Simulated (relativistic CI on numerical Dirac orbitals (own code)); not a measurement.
**Level scheme of Hs64+**

These numbers are calculated, not measured: Dirac-Coulomb-Breit CI, orbitals from a KLI potential per configuration, model QED, unscaled Slater integrals (own radial code, finite nucleus).

Configuration list (outside the closed core [Ar] 3d10): 4s2.4p6.4d8, 4s2.4p6.4d7.4f, 4s2.4p5.4d9, 4s2.4p5.4d8.4f, 4s.4p6.4d9, 4s.4p6.4d8.4f, 4s2.4p6.4d7.5s, 4s2.4p6.4d6.4f.5s, 4s2.4p6.4d7.5p, 4s2.4p5.4d8.5s, 4s2.4p6.4d7.5f, 4s2.4p6.4d6.5s.5p, 4p6.4d9.4f, 4s2.4p6.4d7.6p, 4s.4p6.4d8.5p, 4p6.4d9.5p, 4p6.4d10, 4p5.4d10.4f, 4p6.4d9.5s, 4p5.4d10.5s, 4p5.4d9.4f.5s. Double excitations out of closed p, d and f shells are left out; levels of such configurations are missing from the list, as are those of other unlisted configurations, and high levels can miss mixing partners.

The lowest level is 4s2.4p6.4d8 3F_4, with 83 % of that term; Hund's rules for 4s2.4p6.4d8 give 3F with J = 4, in agreement.

```
No.   Configuration  Term  J  E (10³ cm⁻¹)    %    Next component (%)  Landé g  Lifetime (s)
  1     4s2.4p6.4d8    3F  4           0.0   83                 17 1G    1.196              
  2     4s2.4p6.4d8    1D  2          51.0   48                 44 3P    1.182      2.30e+01
  3     4s2.4p6.4d8    1S  0         176.4   55                 45 3P               6.08e-02
  4     4s2.4p6.4d8    3F  3        1008.6  100                          1.072      4.26e-08
  5     4s2.4p6.4d8    3P  2        1063.5   51                 28 3F    1.150      7.43e-08
  6     4s2.4p6.4d8    3P  1        1089.0  100                          1.490      5.94e-08
  7     4s2.4p6.4d8    1G  4        1089.3   83                 17 3F    1.031      1.64e-07
  8     4s2.4p6.4d8    3F  2        2059.9   64                 30 1D    0.800      2.85e-08
  9     4s2.4p6.4d8    3P  0        2199.7   55                 45 1S               2.48e-08
 10  4s2.4p6.4d7.4f   3G°  4        2865.0   29                15 5F°    1.114      1.53e-10
 11  4s2.4p6.4d7.4f   5G°  5        2888.9   24                23 3H°    1.138      2.31e-10
 12  4s2.4p6.4d7.4f   3F°  3        2900.6   23                18 5D°    1.226      4.22e-11
 13  4s2.4p6.4d7.4f   3P°  2        2903.4   26                23 5P°    1.513      2.83e-10
 14  4s2.4p6.4d7.4f   3H°  6        2917.2   26                22 3I°    1.101      4.62e-04
 15  4s2.4p6.4d7.4f   3F°  2        2917.3   45                24 3D°    0.902      7.23e-11
 16  4s2.4p6.4d7.4f   3I°  7        2921.2   34                21 3K°    1.075      3.26e-02
 17  4s2.4p6.4d7.4f   3D°  1        2940.8   62                12 5D°    0.709      5.98e-11
 18  4s2.4p6.4d7.4f   3G°  4        2955.0   30                22 1G°    1.034      1.80e-09
 19  4s2.4p6.4d7.4f   3G°  3        2975.1   31                29 3F°    0.991      6.33e-10
 20  4s2.4p6.4d7.4f   3P°  0        3003.4   63                29 5D°               1.04e-08
 21  4s2.4p6.4d7.4f   3F°  3        3042.7   33                19 3G°    1.038      1.46e-08
 22  4s2.4p6.4d7.4f   3H°  5        3048.4   27                22 1H°    1.038      4.57e-09
 23  4s2.4p6.4d7.4f   3P°  1        3063.5   33                30 3D°    0.999      1.70e-10
 24  4s2.4p6.4d7.4f   3G°  4        3075.1   28                22 3H°    1.026      1.48e-07
 25  4s2.4p6.4d7.4f   3D°  2        3076.0   30                25 3F°    0.999      1.36e-09
 26  4s2.4p6.4d7.4f   3H°  6        3198.0   46                30 5G°    1.169      1.37e-06
 27  4s2.4p6.4d7.4f   5I°  8        3209.2   52                41 3K°    1.170      3.40e-06
 28  4s2.4p6.4d7.4f   3D°  2        3232.0   33                24 1D°    1.163      1.10e-09
 29  4s2.4p6.4d7.4f   3I°  7        3233.9   44                40 5H°    1.169      2.55e-06
 30  4s2.4p6.4d7.4f   3D°  3        3252.8   31                20 3F°    1.189      1.06e-11
 31  4s2.4p6.4d7.4f   3G°  5        3276.7   51                16 3H°    1.159      1.30e-08
 32  4s2.4p6.4d7.4f   3F°  4        3302.0   42                18 1G°    1.153      1.03e-10
 33  4s2.4p6.4d7.4f   3H°  6        3347.0   52                25 5G°    1.166      2.72e-06
 34  4s2.4p6.4d7.4f   3D°  2        3347.7   25                19 1D°    1.134      4.45e-12
 35  4s2.4p6.4d7.4f   3F°  4        3357.2   40                16 1G°    1.162      5.08e-12
 36  4s2.4p6.4d7.4f   3F°  4        3397.0   29                20 5D°    1.172      2.12e-12
 37  4s2.4p6.4d7.4f   3P°  2        3398.8   28                23 1D°    1.154      1.33e-10
 38  4s2.4p6.4d7.4f   3P°  1        3413.7   33                23 3D°    1.286      2.11e-12
 39  4s2.4p6.4d7.4f   3G°  5        3428.2   42                22 5F°    1.157      4.97e-11
 40  4s2.4p6.4d7.4f   3D°  3        3439.7   38                19 3F°    1.161      2.54e-11
 41  4s2.4p6.4d7.4f   3G°  5        3445.3   29                18 3H°    1.130      7.57e-13
 42  4s2.4p6.4d7.4f   3F°  3        3492.2   24                20 3G°    1.080      7.57e-13
 43  4s2.4p6.4d7.4f   3D°  1        3565.2   33                27 3P°    1.001      8.92e-13
 44     4s2.4p5.4d9   3F°  4        3620.6   78  8 4s2.4p6.4d7.4f 3F°    1.226      1.74e-12
 45     4s2.4p5.4d9   1D°  2        3658.4   32                25 3P°    1.168      1.10e-12
```

Energies count from the lowest computed level; ° marks odd parity; lifetimes are radiative, by E1, M1, E2, M2, E3 decay to levels of this space only.

The mean weight of the leading LS term, summed over parents, in these 45 levels is 44 %, and that of the leading jj configuration (from the same eigenvectors) 95 %, so jj coupling describes them better and the LS labels are nominal.

At this charge energies of transitions that change n are usually good to better than 1 %, and those within a shell (Δn = 0) to a few per cent.

LS names give the leading component of a level, which can be under half, so a name can repeat, a term be missing and a line seem to break the LS rules.

The run behind this took 4.6 s (wall time) on one thread of Arm Neoverse N1. The host was shared with other jobs.
